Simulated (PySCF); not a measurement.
# How methods differ on the ionisation energy of Rn⁴⁵⁺

Rn⁴⁵⁺ [Kr] 4d5 [4d3/2^4 4d5/2^1, M_J = 5/2] → Rn⁴⁶⁺ [Kr] 4d4 [4d3/2^4, M_J = 0], as a difference of total energies. All numbers are calculated (PySCF 2.14, the two-component X2C-1e Hamiltonian, in an even-tempered Gaussian basis (16 s from 6 bohr⁻², ratio 2.8; 14 p from 7.8 bohr⁻², ratio 2.8; 9 d from 7.8 bohr⁻², ratio 2.8; 3 f from 31 bohr⁻², ratio 3)). Correlated levels: [Ar] 3d10 frozen; the 90 highest virtual spinors dropped. "Screened" scales the spin-orbit matrix elements by Boettger's factors to mimic the two-electron term; Breit and QED terms are absent.

```tsv
method	ionisation energy (eV)
GHF (spin-free)	2386.1
GMP2 (spin-free)	2385.9
GHF (screened spin-orbit)	2357.4
GMP2 (screened spin-orbit)	2357.2
```

Breit and QED terms and the two-electron picture change are absent.

The spin-free rows relax to the high-spin LS determinant and lack the spin-orbit shift.

The labels give the starting determinants; with spin-orbit coupling the two ends relaxed to ⟨J²⟩ = 8.75, ⟨L²⟩ = 6.71, ⟨S²⟩ = 2.82 and ⟨J²⟩ = 0.00, ⟨L²⟩ = 2.56, ⟨S²⟩ = 2.56.

For comparison: 2357 ± 4 eV (theoretical estimate listed by NIST; NIST Atomic Spectra Database, ionization energies).
